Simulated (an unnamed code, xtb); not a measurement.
One start relaxed at several levels (xtb for GFN2-xTB, else the unnamed code in def2-TZVP; the unnamed code runs unrestricted): C2H7OSi (intended: SMILES C[Si](C)O), positions of C1 and Si2 exchanged.

```xyz
11

C     -0.2935     0.4965     0.4682
Si     0.3934     1.1829    -1.1649
C      0.5334    -1.1348     1.0151
O     -1.8823     0.2238     0.1241
H      0.2358     2.2510    -1.2563
H      1.4593     0.9926    -1.2454
H     -0.1039     0.7035    -2.0044
H      0.3514    -1.9157     0.2770
H      0.1419    -1.4870     1.9664
H      1.6088    -1.0222     1.1244
H     -2.4442    -0.2908     0.6956
```
Charge 0, spin multiplicity 2.

Bonds are judged by distance (1.2 times the sum of covalent radii, 1.32 for bridging hydrogen, 1.5 where pieces are held stiffly; atoms across a flat four-ring of two O, N, S or halogen bridges, and doubly bridged s-block atoms, are not joined).

The multiplicity alone is fixed; the levels may sit in different spatial states.

| level | first stationary point | lowering from it (kcal/mol) | final structure | point group | C–C bonds (Å) | C–O bonds (Å) | C–Si bonds (Å) | lowest mode (cm⁻¹) | rough cost (core-s, shared machine) |
|---|---|---|---|---|---|---|---|---|---|
| GFN2-xTB | minimum | 0.0 | C[C](O)[SiH3] | Cs | 1.486 | 1.370 | 1.850 | 54 | - |
| PBE | minimum | 0.0 | C[C](O)[SiH3] | Cs | 1.489 | 1.381 | 1.853 | 56 | 300 |
| PBE0 | minimum | 0.0 | C[C](O)[SiH3] | Cs | ? | ? | ? | 58 | 400 |

Task: Estimate the withheld PBE0 entries.

Result: 
- PBE0, C–C bonds (Å): 1.483
- PBE0, C–O bonds (Å): 1.366
- PBE0, C–Si bonds (Å): 1.845

GFN2-xTB: Another start of this set ends 24.9 kcal/mol lower at this level (the intended structure, SMILES C[Si](C)O; C1).
GFN2-xTB: This xTB method has no spin polarisation; the multiplicity only sets the occupations.
PBE: Another start of this set ends 51.3 kcal/mol lower at this level (the intended structure, SMILES C[Si](C)O; C1).
PBE, PBE0: At the end point <S²> = 0.75.
PBE0: Another start of this set ends 52.2 kcal/mol lower at this level (the intended structure, SMILES C[Si](C)O; C1).
